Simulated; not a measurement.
Program: an electronic-structure code.

Input file:

```yaml
crystal:
  periodic: [false, false, false]
  atoms:
    - { symbol: Ge, position_ang: [-0.163628, -0.271435, 0.119683] }
    - { symbol: Cl, position_ang: [-0.234674, -0.472397, 2.291848] }
    - { symbol: Cl, position_ang: [1.879541, -0.619805, -0.538895] }
    - { symbol: O, position_ang: [-0.75114, 1.307899, -0.46199] }
    - { symbol: H, position_ang: [-1.620333, 1.178978, -0.898062] }
    - { symbol: O, position_ang: [-1.289684, -1.446935, -0.618526] }
    - { symbol: H, position_ang: [-1.206378, -2.339, -0.225431] }
    - { symbol: "N", position_ang: [1.516516, 2.577511, 1.243632] }
    - { symbol: H, position_ang: [2.172406, 1.964313, 0.741499] }
    - { symbol: H, position_ang: [0.707326, 2.694004, 0.618533] }
    - { symbol: H, position_ang: [1.175847, 2.028865, 2.044307] }
basis:
  gaussian: { orbitals: def2-SVP }
hamiltonian:
  xc: blyp
  dispersion: d4
neb:
  order_check: false
  images: 5
  f_tol: 0.05
  max_iterations: 8
  final_atoms:
    - { symbol: H, position_ang: [0.69804506, 0.50610395, 2.2690615] }
    - { symbol: H, position_ang: [0.26599063, 2.42139148, 1.1014566] }
    - { symbol: H, position_ang: [1.79483283, 1.81351299, 0.81624866] }
    - { symbol: "N", position_ang: [0.81318643, 1.55595793, 0.98705151] }
    - { symbol: H, position_ang: [-0.74720138, -0.99162162, 1.14134489] }
    - { symbol: O, position_ang: [-1.03944589, -0.69499904, 0.24141033] }
    - { symbol: H, position_ang: [-1.3781429, 1.05332042, -2.06943316] }
    - { symbol: O, position_ang: [-0.71895764, 1.54777279, -1.54078259] }
    - { symbol: Cl, position_ang: [1.87564166, -0.47148379, -1.2951972] }
    - { symbol: Cl, position_ang: [0.49400038, -0.61381179, 3.06043365] }
    - { symbol: Ge, position_ang: [0.12784982, 0.47585467, -0.39499619] }
  initial_path: idpp
```

Launched with:

```bash
$ dft run input.yaml --threads 4 --pin off --max-ram 5120MiB --backend cpu --events-out ev --progress --plain --runs-dir out
```

Q: What does the program answer?

A: The program refused the input.

```
Error: 8 input errors — fix all and re-run
  1. invalid value for `neb.final_atoms`: atom 0 is H but atom 0 of crystal.atoms is Ge — the final endpoint must list the same atoms in the same order
  2. invalid value for `neb.final_atoms`: atom 1 is H but atom 1 of crystal.atoms is Cl — the final endpoint must list the same atoms in the same order
  3. invalid value for `neb.final_atoms`: atom 2 is H but atom 2 of crystal.atoms is Cl — the final endpoint must list the same atoms in the same order
  4. invalid value for `neb.final_atoms`: atom 3 is N but atom 3 of crystal.atoms is O — the final endpoint must list the same atoms in the same order
  5. invalid value for `neb.final_atoms`: atom 7 is O but atom 7 of crystal.atoms is N — the final endpoint must list the same atoms in the same order
  6. invalid value for `neb.final_atoms`: atom 8 is Cl but atom 8 of crystal.atoms is H — the final endpoint must list the same atoms in the same order
  7. invalid value for `neb.final_atoms`: atom 9 is Cl but atom 9 of crystal.atoms is H — the final endpoint must list the same atoms in the same order
  8. invalid value for `neb.final_atoms`: atom 10 is Ge but atom 10 of crystal.atoms is H — the final endpoint must list the same atoms in the same order
```

Cost: the BLYP-D4/def2-SVP path search behind this (11 atoms in its input) lasted 0.02 s of wall time on 4 threads of Arm Neoverse V2. The host was shared, so the time is rough. The program was a development build.
